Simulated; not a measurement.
The nobelium ion No93+, configuration [He] 2s2 2p5.

Method: scalar-relativistic Kohn-Sham, r2SCAN, spin-polarised, spherical densities, finite nucleus; open shells are filled with parallel spins first (spin-orbit coupling, left out, can overturn this in heavy ions); meta-GGA in the generalised Kohn-Sham scheme; Fermi nuclear charge, rms radius 5.9 fm (estimated from 0.836 A^(1/3) + 0.57 fm); computed with a radial shooting solver on a logarithmic mesh with Libxc functionals.

Energy parts (eV):
part                       energy
total                  -595491.37
kinetic                 803903.53
electron-nucleus      -1422084.74
Hartree                  27995.35
exchange-correlation     -5305.52

Orbitals (lengths in bohr, moments of r in powers of bohr; <r^-3> diverges for s and p1/2):
orbital  occ.  eigenvalue (eV)  <r^-3>
1s up       1        -161157.2       -
1s down     1        -161124.6       -
2s up       1        -39585.01       -
2s down     1        -39538.78       -
2p up       3        -33636.17   78120
2p down     2        -33582.38   78030

The highest occupied level is 2p down at -33582 eV. Summed over all electrons, <r^2> = 0.01876 bohr^2, which gives a Langevin (diamagnetic) susceptibility term of -0.0149 x 10^-6 cm^3/mol. The density falls to 0.001 e/bohr^3 at r = 0.23 bohr. For comparison, the ionisation energy in NIST's Atomic Spectra Database is 32200 eV (theoretical). In exact Kohn-Sham theory the highest level is minus the ionisation energy, but local and semilocal functionals leave it too shallow, through self-interaction and a potential that decays too fast; potentials with the right tail come closer. Spin moment in Bohr magnetons: 1. The electron density at the nucleus is 1.572e+07 e/bohr^3 (large components only).

Cost: the run behind this took 0.07 s (wall time) on one thread (processor not recorded).
